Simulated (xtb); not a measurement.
H4Al2F2O4, singlet, from a rough starting geometry (GFN-xTB shapes and energies of metal compounds can be far from the true ones); GFN2-xTB (xtb 6.7.1).

The xtb input:
```
$ xtb mol.xyz --gfn 2 --opt vtight --json

# file mol.xyz
12

Al     1.35827610    -0.01033160    -0.05284774
Al    -1.37561032    -0.04764334    -0.02044692
F     -0.01357895     1.24117235    -0.00368450
O      2.01762827    -0.03816960     1.38239140
H      2.42925751    -0.00189610     2.31647405
O      2.07433072     0.08363816    -1.42974988
H      2.21599978     0.11355686    -2.43592955
F      0.04156415    -1.19271143    -0.05645731
O     -2.09852815    -0.01186378     1.47448954
H     -2.13644429    -0.02378497     2.44969372
O     -2.08438445    -0.03456564    -1.46730203
H     -2.32178638     0.03867360    -2.39609114
```

### Question
Predict the main parts of the log of this xtb run.

### Answer

```
   ID    Z sym.   atoms
    1   13 Al     1, 2
    2    9 F      3, 8
    3    8 O      4, 6, 9, 11
    4    1 H      5, 7, 10, 12

           -------------------------------------------------
          |                Calculation Setup                |
           -------------------------------------------------

           -------------------------------------------------
          |                 G F N 2 - x T B                 |
           -------------------------------------------------

          ...................................................
          :                      SETUP                      :
          :.................................................:
          :  # basis functions                  48          :
          :  # atomic orbitals                  46          :
          :  # shells                           22          :
          :  # electrons                        48          :
          :  max. iterations                   250          :
          :  Hamiltonian                  GFN2-xTB          :
          :  restarted?                      false          :
          :  GBSA solvation                  false          :
          :  PC potential                    false          :
          :  electronic temp.          300.0000000     K    :
          :  accuracy                    1.0000000          :
          :  -> integral cutoff          0.2500000E+02      :
          :  -> integral neglect         0.1000000E-07      :
          :  -> SCF convergence          0.1000000E-05 Eh   :
          :  -> wf. convergence          0.1000000E-03 e    :
          :  Broyden damping             0.4000000          :
          :  net charge                          0          :
          :  unpaired electrons                  0          :
          ...................................................

 iter      E             dE          RMSdq      gap      omega  full diag
   1    -30.4052381 -0.304052E+02  0.147E+01    8.79       0.0  T
   2    -30.4832431 -0.780050E-01  0.686E+00    8.46       1.0  T
   3    -30.5063755 -0.231324E-01  0.519E+00    7.24       1.0  T
   4    -30.5086760 -0.230050E-02  0.338E+00    7.26       1.0  T
   5    -30.5132218 -0.454583E-02  0.478E-01    7.78       1.0  T
   6    -30.5135602 -0.338414E-03  0.635E-01    7.54       1.0  T
   7    -30.5139186 -0.358356E-03  0.287E-01    7.61       1.0  T
   8    -30.5140420 -0.123462E-03  0.541E-02    7.68       1.0  T
   9    -30.5140486 -0.658304E-05  0.246E-02    7.67       1.2  T
  10    -30.5140490 -0.377139E-06  0.300E-03    7.67       9.6  T
  11    -30.5140490 -0.228117E-07  0.238E-03    7.67      12.1  T
  12    -30.5140490 -0.855294E-08  0.377E-04    7.67      76.7  T
  13    -30.5140490 -0.285066E-09  0.144E-04    7.67     200.1  T

   *** convergence criteria satisfied after 13 iterations ***

         :::::::::::::::::::::::::::::::::::::::::::::::::::::
         ::                     SUMMARY                     ::
         :::::::::::::::::::::::::::::::::::::::::::::::::::::
         :: total energy             -30.348556061849 Eh    ::
         :: gradient norm              0.185436688296 Eh/a0 ::
         :: HOMO-LUMO gap              7.669603533314 eV    ::
         ::.................................................::
         :: SCC energy               -30.514034905206 Eh    ::
         :: -> isotropic ES            0.217528682882 Eh    ::
         :: -> anisotropic ES         -0.000074619989 Eh    ::
         :: -> anisotropic XC          0.000696848052 Eh    ::
         :: -> dispersion             -0.006747122006 Eh    ::
         :: repulsion energy           0.165478843357 Eh    ::
         :: add. restraining           0.000000000000 Eh    ::
         :: total charge              -0.000000000000 e     ::
         :::::::::::::::::::::::::::::::::::::::::::::::::::::

      -----------------------------------------------------------
     |                   =====================                   |
     |                        A N C O P T                        |
     |                   =====================                   |
     |               Approximate Normal Coordinate               |
     |                Rational Function Optimizer                |
      -----------------------------------------------------------
      -----------------------------------------------------------
     |                   =====================                   |
     |                        A N C O P T                        |
     |                   =====================                   |
     |               Approximate Normal Coordinate               |
     |                Rational Function Optimizer                |
      -----------------------------------------------------------

          ...................................................
          :                      SETUP                      :
          :.................................................:
          :   optimization level         verytight          :
          :   max. optcycles                   240          :
          :   ANC micro-cycles                  20          :
          :   degrees of freedom                30          :
          :.................................................:
          :   RF solver                   davidson          :
          :   write xtbopt.log                true          :
          :   linear?                        false          :
          :   energy convergence         0.1000000E-06 Eh   :
          :   grad. convergence          0.2000000E-03 Eh/α :
          :   maxmium RF displ.          1.0000000          :
          :   Hlow (freq-cutoff)         0.1000000E-01      :
          :   Hmax (freq-cutoff)         5.0000000          :
          :   S6 in model hess.         20.0000000          :
          ...................................................

generating ANC from exact Hessian ...
Using Lindh-Hessian (1995)
[...]
 * total energy  :   -30.3669564 Eh     change       -0.8301134E-06 Eh
 * total energy  :   -30.3669572 Eh     change       -0.8334741E-06 Eh
 * total energy  :   -30.3669579 Eh     change       -0.6087926E-06 Eh
 * total energy  :   -30.3669585 Eh     change       -0.6763229E-06 Eh
 * total energy  :   -30.3669593 Eh     change       -0.8122548E-06 Eh
 * total energy  :   -30.3669601 Eh     change       -0.7603589E-06 Eh
 * total energy  :   -30.3669689 Eh     change       -0.8770446E-05 Eh
 * total energy  :   -30.3669716 Eh     change       -0.2760576E-05 Eh
 * total energy  :   -30.3669736 Eh     change       -0.1980193E-05 Eh
 * total energy  :   -30.3669749 Eh     change       -0.1286930E-05 Eh
 * total energy  :   -30.3669752 Eh     change       -0.2861963E-06 Eh
 * total energy  :   -30.3669753 Eh     change       -0.7092455E-07 Eh
   *** GEOMETRY OPTIMIZATION CONVERGED AFTER 27 ITERATIONS ***
         :: total energy             -30.366975261423 Eh    ::
[...]
         :: -> isotropic ES            0.215569713536 Eh    ::
         :: -> anisotropic ES         -0.000225432772 Eh    ::
         :: -> anisotropic XC         -0.000274609120 Eh    ::
         :: -> dispersion             -0.006728924075 Eh    ::
         :: repulsion energy           0.173950360161 Eh    ::
         :: add. restraining           0.000000000000 Eh    ::
         :: total charge               0.000000000000 e     ::
         :::::::::::::::::::::::::::::::::::::::::::::::::::::

           -------------------------------------------------
          |                Property Printout                |
           -------------------------------------------------

    * Orbital Energies and Occupations

         #    Occupation            Energy/Eh            Energy/eV
      -------------------------------------------------------------
         1        2.0000           -0.8160392             -22.2056
       ...           ...                  ...                  ...
        12        2.0000           -0.5205379             -14.1646
        13        2.0000           -0.5181099             -14.0985
        14        2.0000           -0.5140060             -13.9868
        15        2.0000           -0.5123367             -13.9414
        16        2.0000           -0.4936667             -13.4334
        17        2.0000           -0.4625866             -12.5876
        18        2.0000           -0.4624219             -12.5831
        19        2.0000           -0.4596023             -12.5064
        20        2.0000           -0.4553089             -12.3896
        21        2.0000           -0.4538026             -12.3486
        22        2.0000           -0.4521313             -12.3031
        23        2.0000           -0.4502923             -12.2531
        24        2.0000           -0.4482045             -12.1963 (HOMO)
        25                         -0.1530220              -4.1639 (LUMO)
        26                         -0.1469090              -3.9976
        27                         -0.0316176              -0.8604
        28                         -0.0146044              -0.3974
        29                          0.0015515               0.0422
        30                          0.0168120               0.4575
        31                          0.0812028               2.2096
        32                          0.0926171               2.5202
        33                          0.1066498               2.9021
        34                          0.1436847               3.9099
        35                          0.1851697               5.0387
       ...                                ...                  ...
        46                          1.4642221              39.8435
      -------------------------------------------------------------
                  HL-Gap            0.2951824 Eh            8.0323 eV
             Fermi-level           -0.3006132 Eh           -8.1801 eV

     #   Z          covCN         q      C6AA      α(0)
     1  13 Al       3.643     0.520    90.096    19.342
     2  13 Al       3.642     0.520    90.089    19.341
     3   9 F        1.336    -0.209    11.319     3.976
     4   8 O        1.542    -0.479    22.525     6.403
     5   1 H        0.807     0.323     0.655     1.271
     6   8 O        1.542    -0.480    22.549     6.406
     7   1 H        0.807     0.324     0.651     1.268
     8   9 F        1.336    -0.209    11.319     3.976
     9   8 O        1.542    -0.480    22.539     6.405
    10   1 H        0.807     0.325     0.651     1.267
    11   8 O        1.542    -0.479    22.535     6.404
    12   1 H        0.807     0.323     0.655     1.271

 Mol. C6AA /au·bohr⁶  :       2178.624389
 Mol. C8AA /au·bohr⁸  :      91339.435786
 Mol. α(0) /au        :         77.328077

Wiberg/Mayer (AO) data.
largest (>0.10) Wiberg bond orders for each atom

 ---------------------------------------------------------------------------
     #   Z sym  total        # sym  WBO       # sym  WBO       # sym  WBO
 ---------------------------------------------------------------------------
     1  13 Al   3.997 --     4 O    1.328     6 O    1.322     3 F    0.629
                             8 F    0.629
     2  13 Al   3.996 --    11 O    1.327     9 O    1.323     8 F    0.628
                             3 F    0.628
     3   9 F    1.383 --     1 Al   0.629     2 Al   0.628
     4   8 O    2.274 --     1 Al   1.328     5 H    0.859
     5   1 H    0.896 --     4 O    0.859
     6   8 O    2.269 --     1 Al   1.322     7 H    0.859
     7   1 H    0.895 --     6 O    0.859
     8   9 F    1.383 --     1 Al   0.629     2 Al   0.628
     9   8 O    2.270 --     2 Al   1.323    10 H    0.859
    10   1 H    0.895 --     9 O    0.859
    11   8 O    2.273 --     2 Al   1.327    12 H    0.859
    12   1 H    0.895 --    11 O    0.859
 ---------------------------------------------------------------------------

Topologies differ in total number of bonds
Writing topology from bond orders to xtbtopo.mol

molecular dipole:
                 x           y           z       tot (Debye)
 q only:        0.015      -0.000      -0.003
   full:        0.020      -0.000      -0.006       0.054
molecular quadrupole (traceless):
                xx          xy          yy          xz          yz          zz
 q only:       -3.802       0.051      -8.373       1.245      -0.072      12.175
  q+dip:       -8.447       0.007      -9.565       1.727      -0.096      18.012
   full:       -5.841       0.021      -8.084       1.833      -0.071      13.925

optimized geometry written to: xtbopt.xyz

           -------------------------------------------------
          | TOTAL ENERGY              -30.366975261423 Eh   |
          | GRADIENT NORM               0.000109835816 Eh/α |
          | HOMO-LUMO GAP               8.032322305077 eV   |
           -------------------------------------------------

normal termination of xtb
```
